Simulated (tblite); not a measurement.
Species: C6H5F2O2 (doublet state).
Atom-mapped SMILES: `[O:1]=[C:2]1[C:3]=[CH:4][CH2:5][C@H:6]1[O:7][CH:8]([F:9])[F:10]` (hydrogens: H11 on C4; H12, H13 on C5; H14 on C6; H15 on C8)

Structure optimised with GFN2-xTB, isolated species. This method treats the open shell by occupation alone, without spin polarisation.

Question: Give the optimised bond lengths and angles.

Answer: 
```
  bond  length (Å)
 O1=C2       1.198
 C2–C3       1.433
 C3=C4       1.324
 C4–C5       1.504
 C5–C6       1.535
 C6–O7       1.409
 O7–C8       1.360
 C8–F9       1.335
C8–F10       1.361
 C2–C6       1.584
C4–H11       1.075
C5–H12       1.090
C5–H13       1.092
C6–H14       1.098
C8–H15       1.104
```

A selection of angles:
```
    angle  degrees
 O1–C2–C3    133.7
 O1–C2–C6    123.0
 C3–C2–C6    103.3
 C2–C3–C4    114.5
 C3–C4–C5    112.0
 C4–C5–C6    103.0
 C5–C6–O7    109.9
 C2–C6–C5    105.5
 C2–C6–O7    112.2
 C6–O7–C8    116.3
 O7–C8–F9    107.5
O7–C8–F10    110.7
F9–C8–F10    106.5
```

Torsions: O1–C2–C3–C4 172° (antiperiplanar); C2–C3–C4–C5 0° (synperiplanar); C3–C4–C5–C6 8° (synperiplanar); C4–C5–C6–O7 -133° (anticlinal); C5–C6–O7–C8 -169° (antiperiplanar); C6–O7–C8–F9 -178° (antiperiplanar); O1–C2–C6–C5 -168° (antiperiplanar).

The C–F distances run from 1.335 Å (C8–F9, drawn single) to 1.361 Å (C8–F10, drawn single), a spread of 0.026 Å. Of the pairs four or more bonds apart, O1···H15 is among the closest relative to their van der Waals radii: 2.34 Å, 86 % of the sum of Bondi's values. C2 (carbon bonded to 2 C and O) is planar (angles 133.7°, 123.0° and 103.3°, sum 360.0°, 0.00 Å off the plane of its three neighbours). The C–O distances run from 1.198 Å (O1=C2, drawn double) to 1.409 Å (C6–O7, drawn single), a spread of 0.211 Å. O7 (oxygen bonded to 2 C) is bent (angle 116.3°). The C–C distances run from 1.324 Å (C3=C4, drawn double) to 1.584 Å (C2–C6, drawn single), a spread of 0.260 Å. The 5-membered ring C2–C3–C4–C5–C6 has internal angles of 103.0° to 114.5°; it is slightly puckered (a soft mode that the optimisation may not have finished), 0.06 Å rms from its mean plane, widest ring torsion 12°.

Point group: C1 (no symmetry element, even within 0.4 Å). Its GFN2-xTB frequencies are all real (lowest 46 cm⁻¹).

The run took 0.91 s wall on one thread, Arm Neoverse V1 (aarch64), shared host with 64 logical CPUs at a one-minute load of 41. This is the geometry optimisation.

One conformer stands for the species.

The numbers are calculated, not measured.
